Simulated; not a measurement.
Species: CHNO, SMILES `N#CO` (charge 0, multiplicity 1).

**Question.** Give a relaxed geometry from PBE-D3(BJ)/def2-TZVP.

**Answer.** Several could match; the one computed here: the end point of this relaxation (other conformers can exist; outside a Z-matrix the atoms follow the SMILES, hydrogens last).
Bond lengths (Å): N1–C2 1.168, C2–O3 1.303, O3–H4 0.978. Angles (°): N1–C2–O3 176.1, C2–O3–H4 110.1.
